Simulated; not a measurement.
Results of a calculation; reference values are marked as such.
Correlation energies from several functionals, in hartree. Species: Bi3+ [Hg]; Ti4+ [Ar]; Lu2+ [Xe] 4f14 6s1; N [He] 2s2 2p3; Zn2+ [Ar] 3d10. Code: a radial shooting solver on a logarithmic mesh with Libxc functionals. Model: non-relativistic Kohn-Sham, exchange-only LDA, spin-polarised, spherical densities, point nucleus. Every spin shell is full or empty, so the densities are truly spherical. Functionals are evaluated on that one density, not self-consistently.

| functional | Bi3+ | Ti4+ | Lu2+ | N | Zn2+ |
|---|---|---|---|---|---|
| PW92 | -8.5214 | -1.5846 | -7.1370 | -0.42459 | -2.5707 |
| PZ | -8.5294 | -1.5816 | -7.1406 | -0.41906 | -2.5663 |
| Wigner | -4.3533 | -0.95726 | -3.7148 | -0.26674 | -1.5009 |
| Chachiyo | -8.4312 | -1.5591 | -7.0566 | -0.41099 | -2.5320 |
| PBE | -5.0096 | -0.76401 | -4.1374 | -0.17708 | -1.3567 |
| P86 | -5.6270 | -0.87610 | -4.6582 | -0.19449 | -1.5350 |
| PW91 | -5.3771 | -0.84211 | -4.4489 | -0.19536 | -1.4741 |
| AM05 | -8.0372 | -1.4441 | -6.7078 | -0.37827 | -2.3696 |
| OP (B88) | -4.3370 | -0.79779 | -3.6526 | -0.19229 | -1.3331 |
| TPSS | -5.0080 | -0.76846 | -4.1353 | -0.18204 | -1.3597 |
| revTPSS | -5.0476 | -0.78327 | -4.1712 | -0.19039 | -1.3796 |
| SCAN | -5.0390 | -0.74900 | -4.2007 | -0.17981 | -1.3639 |
| r2SCAN | -5.0549 | -0.75670 | -4.2180 | -0.18084 | -1.3711 |
| B95 | -6.2479 | -0.92899 | -5.1462 | -0.18921 | -1.6288 |
| Tao-Mo | -4.9015 | -0.71020 | -4.0401 | -0.15083 | -1.2942 |

Cost: 5 timed runs behind this took 0.19 to 0.52 s of wall time each (median 0.29 s), on one thread (processor not recorded).
